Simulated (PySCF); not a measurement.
Simulated C 1s region for `[H][Ga]([H])([H])<-[N](C)(C)CC` (Ga(NMe2Et)H3), binding energy against the vacuum level.

Every computed line was given a Gaussian of 1.0 eV full width at half maximum and an area set by the number of equivalent atoms; the highest printed point is 100. Level of theory: PySCF, delta-SCF UKS SCAN, pcX-2 on the ionised atom, pcseg-1 elsewhere, spin-free X2C.

```json
{"binding energy (eV)": "289.5", "intensity": "0"}
{"binding energy (eV)": "289.6", "intensity": "0"}
{"binding energy (eV)": "289.7", "intensity": "0"}
{"binding energy (eV)": "289.8", "intensity": "1"}
{"binding energy (eV)": "289.9", "intensity": "2"}
{"binding energy (eV)": "290.0", "intensity": "3"}
{"binding energy (eV)": "290.1", "intensity": "5"}
{"binding energy (eV)": "290.2", "intensity": "7"}
{"binding energy (eV)": "290.3", "intensity": "11"}
{"binding energy (eV)": "290.4", "intensity": "15"}
{"binding energy (eV)": "290.5", "intensity": "20"}
{"binding energy (eV)": "290.6", "intensity": "25"}
{"binding energy (eV)": "290.7", "intensity": "30"}
{"binding energy (eV)": "290.8", "intensity": "34"}
{"binding energy (eV)": "290.9", "intensity": "38"}
{"binding energy (eV)": "291.0", "intensity": "42"}
{"binding energy (eV)": "291.1", "intensity": "46"}
{"binding energy (eV)": "291.2", "intensity": "52"}
{"binding energy (eV)": "291.3", "intensity": "58"}
{"binding energy (eV)": "291.4", "intensity": "66"}
{"binding energy (eV)": "291.5", "intensity": "76"}
{"binding energy (eV)": "291.6", "intensity": "85"}
{"binding energy (eV)": "291.7", "intensity": "93"}
{"binding energy (eV)": "291.8", "intensity": "99"}
{"binding energy (eV)": "291.9", "intensity": "100"}
{"binding energy (eV)": "292.0", "intensity": "96"}
{"binding energy (eV)": "292.1", "intensity": "88"}
{"binding energy (eV)": "292.2", "intensity": "77"}
{"binding energy (eV)": "292.3", "intensity": "63"}
{"binding energy (eV)": "292.4", "intensity": "49"}
{"binding energy (eV)": "292.5", "intensity": "36"}
{"binding energy (eV)": "292.6", "intensity": "25"}
{"binding energy (eV)": "292.7", "intensity": "17"}
{"binding energy (eV)": "292.8", "intensity": "11"}
{"binding energy (eV)": "292.9", "intensity": "6"}
{"binding energy (eV)": "293.0", "intensity": "3"}
{"binding energy (eV)": "293.1", "intensity": "2"}
{"binding energy (eV)": "293.2", "intensity": "1"}
{"binding energy (eV)": "293.3", "intensity": "0"}
{"binding energy (eV)": "293.4", "intensity": "0"}
```

Task: Count the maxima, the lines and the sites behind this envelope.

Result: The curve has 1 maximum (at 291.9 eV). Under it lie 3 lines from 3 inequivalent carbon sites. At this width some lines have no maximum of their own.

Task: Decompose the envelope and assign each component. Bonds: Ga1–N2, N2–C3, N2–C4, N2–C5, C5–C6. Hydrogens: H18, H19, H20 on Ga1; H7, H8, H9 on C3; H10, H11, H12 on C4; H13, H14 on C5; H15, H16, H17 on C6.

Result: 
| position (eV) | relative area | line | atoms | environment |
| --- | --- | --- | --- | --- |
| 290.94 | 1 | C 1s | C6 | carbon bonded to C and 3 H |
| 291.90 | 2 | C 1s | C3/C4 | carbon bonded to N and 3 H |
| 291.92 | 1 | C 1s | C5 | carbon bonded to C, N and 2 H |

The listed C 1s values span 0.98 eV, from C6 (bonded to C and 3 H) to C5 (bonded to N, C and 2 H). The values 291.90 and 291.92 eV lie too close for their order to be trusted.

Shake-up satellites, vibrational structure and lifetime widths aren't simulated. Topologically equivalent atoms share the value of their first member; where this conformer doesn't relate them by symmetry, their own values could differ. The structure is a single PBE0-D3(BJ)/def2-SVP conformer in the gas phase; no vibrational or solvent corrections.

On Intel Xeon at 2.50 GHz, one thread (shared host), this took 3.0 min and 0.83 GiB of memory at its peak.
